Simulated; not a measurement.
The numbers below are computed, except where a source is named.
All-electron atom: Ac+ in [Rn] 5f0.5 7s0.5 7p1 (fractional occupations, a model configuration). Level of theory: Dirac Kohn-Sham, BLYP, spin-unpolarised, spherical densities, finite nucleus; open shells are shared between the two j in proportion to 2j + 1; Fermi nuclear charge, rms radius 5.6697 fm (a radial shooting solver on a logarithmic mesh with Libxc functionals).

Normalised radial functions P(r) = r R(r) (large component), r in bohr:

```
   r/bohr * 6p3/2, o 7s1/2 (the largest magnitude, 0.799, reaches the edge; | marks zero, & curves that meet)
 0.001509                             *o
 0.002095                             *o
 0.002908                             *o
 0.004037                             *o
 0.005559                             |*o
 0.007717                             |&
  0.01071                             |o*
  0.01487                             o  *
  0.02065                            o|   *
  0.02866                           o |    *
  0.03978                           o |    *
  0.05523                            o| *
  0.07667                          *  |o
   0.1064                       *     |  o
   0.1477                        *    | o
   0.2051                          o  |  *
   0.2824                         o   |         *
   0.3921                             |o *
   0.5443                  *          |     o
   0.7556                *            | o
    1.049                     o       |    *
    1.456                    o        |                       *
    2.021                             |  o                       *
    2.806                             |               o*
    3.895                             |     *             o
    5.407                             |*          o
    7.506                             *   o
    10.42                             *o
    14.46                             &
```

6p3/2: eigenvalue -24.667 eV, 4 radial nodes at r = 0.0649, 0.183, 0.423, 0.980 bohr, <r> = 2.05 bohr, 90 % of the charge inside 2.96 bohr. 7s1/2: eigenvalue -9.319 eV, 6 radial nodes at r = 0.0163, 0.0667, 0.171, 0.378, 0.814, 1.90 bohr, <r> = 3.99 bohr, 90 % of the charge inside 5.71 bohr.

The calculation behind this took 0.28 s of wall time on one thread (processor not recorded).
